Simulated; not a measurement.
Values are calculated unless marked as measured or tabulated.
Question: Coherent X-ray form factor from a spherical all-electron density. Level of theory: non-relativistic Kohn-Sham, PBE, spin-polarised, spherical densities, point nucleus (a radial shooting solver on a logarithmic mesh with Libxc functionals).

sin(theta)/lambda (1/angstrom)  f0 (electrons)
0.05                                    82.671
0.1                                     81.700
0.15                                    80.141
0.2                                     78.072
0.25                                    75.591
0.3                                     72.808
0.4                                     66.750
0.5                                     60.628
0.6                                     54.920
0.8                                     45.483
1                                       38.560
1.25                                    32.222
1.5                                     27.192
2                                       19.391

The species is in the configuration that NIST lists as its ground one. Which atom or ion scatters so?

Answer: The mendelevium ion Md18+, [Hg] 5f3. Extrapolating in s^2 from the first two rows gives f0(0) = 83.0, near the electron count 83; among species with that count, the fall with angle is slower the higher Z, and the table is that of Z = 101; from so few rows the species is fixed only to a neighbour or two.

Timing: the run behind this took 0.27 s of wall time on one thread (processor not recorded).
